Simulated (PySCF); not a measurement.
Fine-structure interval of Bk(52+) by level of theory

Bk(52+) [Kr] 4d9 [4d3/2^4 4d5/2^5, M_J = 5/2] → Bk(52+) [Kr] 4d9 [4d3/2^3 4d5/2^6, M_J = 3/2], as a difference of total energies. Computed with PySCF 2.14 in an even-tempered Gaussian basis (16 s from 8 bohr⁻², ratio 2.8; 14 p from 10 bohr⁻², ratio 2.8; 9 d from 10 bohr⁻², ratio 2.8; 3 f from 45 bohr⁻², ratio 3), with the two-component X2C-1e Hamiltonian. Correlated levels: [Ar] 3d10 frozen; the 90 highest virtual spinors dropped. "Screened" scales the spin-orbit matrix elements by Boettger's factors to mimic the two-electron term; Breit and QED terms are absent.

```
                    method  fine-structure interval (cm⁻¹)
 GHF (screened spin-orbit)                          606390
GMP2 (screened spin-orbit)                          606990
     GHF (bare spin-orbit)                          677290
```
